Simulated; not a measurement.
All-electron atom: Bk3+ in [Rn] 5f8. All-electron calculation, Dirac Kohn-Sham, AM05, spin-unpolarised, spherical densities, point nucleus; open shells fill j = l - 1/2 first. Program: a radial shooting solver on a logarithmic mesh with Libxc functionals.

Unscreened Slater integrals over Kohn-Sham orbitals (eV). Large and small components are both included.

\begin{tabular}{lr}
integral & value \\ \hline
F0(5f7/2,5f7/2) & 20.974 \\
F2(5f7/2,5f7/2) & 10.358 \\
F4(5f7/2,5f7/2) & 6.7374 \\
F6(5f7/2,5f7/2) & 4.9368 \\
F0(5f7/2,5f5/2) & 21.255 \\
F2(5f7/2,5f5/2) & 10.503 \\
F4(5f7/2,5f5/2) & 6.8357 \\
G2(5f7/2,5f5/2) & 10.488 \\
G4(5f7/2,5f5/2) & 6.8278 \\
G6(5f7/2,5f5/2) & 5.0051 \\
F0(5f7/2,6p3/2) & 16.428 \\
F2(5f7/2,6p3/2) & 7.1678 \\
G2(5f7/2,6p3/2) & 4.6117 \\
G4(5f7/2,6p3/2) & 3.4193 \\
F0(5f7/2,6p1/2) & 18.242 \\
G4(5f7/2,6p1/2) & 4.6243 \\
F0(5f5/2,5f5/2) & 21.547 \\
F2(5f5/2,5f5/2) & 10.662 \\
F4(5f5/2,5f5/2) & 6.9455 \\
F0(5f5/2,6p3/2) & 16.546 \\
F2(5f5/2,6p3/2) & 7.1017 \\
G2(5f5/2,6p3/2) & 4.4209 \\
G4(5f5/2,6p3/2) & 3.3003 \\
F0(5f5/2,6p1/2) & 18.407 \\
G2(5f5/2,6p1/2) & 6.2345 \\
F0(6p3/2,6p3/2) & 14.486 \\
F2(6p3/2,6p3/2) & 7.9501 \\
F0(6p3/2,6p1/2) & 15.469 \\
G2(6p3/2,6p1/2) & 7.8596 \\
F0(6p1/2,6p1/2) & 16.798 \\
\end{tabular}

Run time: the calculation behind this took 0.21 s (wall time) on one thread (processor not recorded).
